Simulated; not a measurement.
The numbers below are computed, except where a source is named.
Ionisation ladder of thulium, from Tm XLV to Tm LXVI. Each ion is in the ground configuration listed by NIST, and IE = E(next ion) - E(this ion). Level of theory: Dirac Kohn-Sham, BLYP, spin-unpolarised, spherical densities, finite nucleus; open shells fill j = l - 1/2 first; Fermi nuclear charge, rms radius 5.2256 fm (a radial shooting solver on a logarithmic mesh with Libxc functionals).

species    configuration  IE, Delta-SCF (eV)  -e(HOMO) (eV)   HOMO  <r> HOMO (bohr)  IE, NIST (eV)    kind  error (eV)
Tm XLV          [Ar] 3d7              3653.3         3593.2  3d5/2            0.190           3653  theory        +0.3
Tm XLVI         [Ar] 3d6              3774.5         3713.7  3d5/2            0.189           3775  theory        -0.5
Tm XLVII        [Ar] 3d5              3897.1         3835.6  3d5/2            0.187           3895  theory        +2.1
Tm XLVIII       [Ar] 3d4              4077.1         4013.7  3d3/2            0.182           4075  theory        +2.1
Tm XLIX         [Ar] 3d3              4204.7         4140.6  3d3/2            0.180           4199  theory        +5.7
Tm L            [Ar] 3d2              4333.7         4269.0  3d3/2            0.179           4335  theory        -1.3
Tm LI           [Ar] 3d1              4464.1         4398.7  3d3/2            0.177           4461  theory        +3.1
Tm LII              [Ar]              4820.6         4764.0  3p3/2            0.204           4812  theory        +8.6
Tm LIII     [Ne] 3s2 3p5              4934.2         4877.3  3p3/2            0.203           4922  theory       +12.2
Tm LIV      [Ne] 3s2 3p4              5048.3         4991.2  3p3/2            0.202           5044  theory        +4.3
Tm LV       [Ne] 3s2 3p3              5162.8         5105.5  3p3/2            0.201           5157  theory        +5.8
Tm LVI      [Ne] 3s2 3p2              5545.8         5485.1  3p1/2            0.190           5527  theory       +18.8
Tm LVII     [Ne] 3s2 3p1              5667.1         5606.4  3p1/2            0.189           5656  theory       +11.1
Tm LVIII        [Ne] 3s2              5924.7         5868.8  3s1/2            0.200           5901  theory       +23.7
Tm LIX          [Ne] 3s1              6034.4         5980.1  3s1/2            0.199           6023  theory       +11.4
Tm LX               [Ne]             13374.5        13220.2  2p3/2           0.0758          13347  theory       +27.5
Tm LXI      [He] 2s2 2p5             13684.5        13529.2  2p3/2           0.0753          13651  theory       +33.5
Tm LXII     [He] 2s2 2p4             13996.2        13840.1  2p3/2           0.0748          13988  theory        +8.2
Tm LXIII    [He] 2s2 2p3             14309.2        14152.5  2p3/2           0.0743          14300  theory        +9.2
Tm LXIV     [He] 2s2 2p2             15716.7        15543.5  2p1/2           0.0671          15663  theory       +53.7
Tm LXV      [He] 2s2 2p1             16062.7        15889.9  2p1/2           0.0666          16036  theory       +26.7
Tm LXVI         [He] 2s2             16564.6        16426.5  2s1/2           0.0804          16510  theory       +54.6

Reference values: NIST Atomic Spectra Database (exp. = measured, semi-emp. = semi-empirical, theory = theoretical value adopted there). The ionisation energy per charge of the ion left behind rises most, in proportion, at Tm LX ([Ne]), from 102.28 to 222.91 eV. Spin polarisation and multiplet splitting are left out, so open shells lie too high by an amount that depends on their filling.

Beside tabulated values, note that spin-unpolarised runs miss the spin-polarisation part of the exchange energy of open shells.

Cost: 23 timed runs behind this took 0.02 to 0.08 s of wall time each (median 0.05 s), on one thread (processor not recorded).
